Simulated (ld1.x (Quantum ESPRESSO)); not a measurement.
# LDA (PZ) RRKJ dataset for Rb (Z = 37), scalar-relativistic all-electron reference.

ld1.x (Quantum ESPRESSO) 7.5 input, shortened:

```
&input
   title='Rb', zed=37., rel=1, dft='PZ', iswitch=3,
   config='[Kr] 4d-2 5s1 5p0'
 /
 &inputp
   pseudotype=2, tm=.false., lloc=0,
   nlcc=.false.
 /
3
4P  2  1   6.00   0.00  2.20  2.20  0.0
4D  3  2  -2.00   0.50  1.95  1.95  0.0
4S  1  0   2.00   0.00  1.30  1.30  0.0
 &test
   configts(1)='4s2 4p6 5s1 5p0'
 /
```

Occupied shells without a wave of their own: 5s. They enter only through the test configuration that unscreens the potential.

All-electron outer shells of the reference configuration (LDA (PZ), scalar-relativistic, ld1.x):

| shell | level (eV) | outermost node (bohr) | outermost maximum (bohr) |
| --- | --- | --- | --- |
| 3d | -104.21 | – | 0.39 |
| 4s | -31.97 | 0.62 | 1.25 |
| 4p | -16.03 | 0.64 | 1.42 |
| 5s | -2.37 | 1.79 | 4.22 |
| 5p | -0.79 | 2.20 | 6.14 |

Problem. Estimate the cutoffs (Ry, on a coarse ladder) from which the occupation-weighted sum of valence levels, in a spherical-Bessel basis at the reference potential, stays within 10 and 1 mRy of its value at 400 Ry.

Solution. 55 Ry and 100 Ry.

Problem. What does a ghost test show?

Solution. Ghost state, extra bound levels that the all-electron valence spectrum of the same l lacks: p at -31.5 eV. A true bound ghost makes a file unfit for plane-wave use.

Problem. Which valence shell sets the plane-wave cutoff?

Solution. 4s: its level needs 70 Ry to come within 1 mRy, against 45 Ry for 5s.

Problem. Tests: 4s2 4p6 5s0 5p0; 4s2 4p6 5s0.5 5p0; 4s2 4p6 5s0 5p1; 4s1 4p6 5s1 5p0; 4s2 4p5 5s1 5p0. Which has the largest error in its energy relative to the reference configuration, and how large is it?

Solution. 4s1 4p6 5s1 5p0, with -115 meV (all-electron minus pseudo) on +37.84 eV.

Time and hardware: the calculation behind this took 1.2 s of wall time on one thread (processor not recorded).
